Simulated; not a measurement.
Reactions of C3H8OSi, SMILES `O[SiH]1CCC1`.

Program: an electronic-structure code. Geometries: PBE0-D4/def2-TZVP. ΔE: electronic, gas phase. CCSD(T)/CBS is the MP2 limit (def2-TZVPP, def2-QZVPP) plus CCSD(T) − MP2 in def2-TZVPP, frozen cores. This one scheme is used for every species, atoms too. DFT in def2-TZVPP. Open shells (•) are unrestricted, without spin–orbit coupling. Spin–orbit coupling would lower the free atoms: a little for C, O, Si. One conformer a species, not always the lowest.

```tsv
reaction	ωB97X-V (eV)	MP2/CBS(def2) (eV)	B2PLYP (eV)	ωB97M-V (eV)
`O[SiH]1CCC1` → `OC1([SiH3])CC1`	2.33	2.55	2.41	2.41
`O[SiH]1CCC1` → 3 C• + 8 H• + O• + Si•	52.88	53.55	52.14	52.91
`O[SiH]1CCC1` → `C=CCO[SiH3]`	1.30	1.45	1.13	1.32
`O[SiH]1CCC1` → `CC(C)[Si]O`	0.98	1.03	0.85	0.84
`O[SiH]1CCC1` → `C1C[SiH2]CO1`	1.54	1.80	1.62	1.63
`O[SiH]1CCC1` + CH₄ → `C[SiH]1CCC1` + H₂O	1.10	1.08	1.15	1.10
`O[SiH]1CCC1` → `CC1(O)C[SiH2]1`	2.48	2.62	2.50	2.51
`O[SiH]1CCC1` → `CC(C)O[SiH]`	1.48	1.68	1.36	1.40
```

Give the CCSD(T)/CBS values in the same order. (An estimate is asked.)

The calculation gave: 2.46, 52.78, 1.26, 0.88, 1.66, 1.06, 2.53, 1.45 eV.

Largest T1 diagnostic: 0.014, for `CC(C)O[SiH]`.

Wall-clock times of runs on species here (3 to 15 atoms): PBE0-D4/def2-TZVPP single point (10 runs), 0.2 to 3.6 s each; CCSD(T)/def2-TZVPP single point (10 runs), 0.3 s to 3.9 min each. They ran on 2 to 4 threads of various AMD EPYC, Arm Neoverse and Intel Xeon processors (where recorded). Some hosts were shared, and the program was a development build.
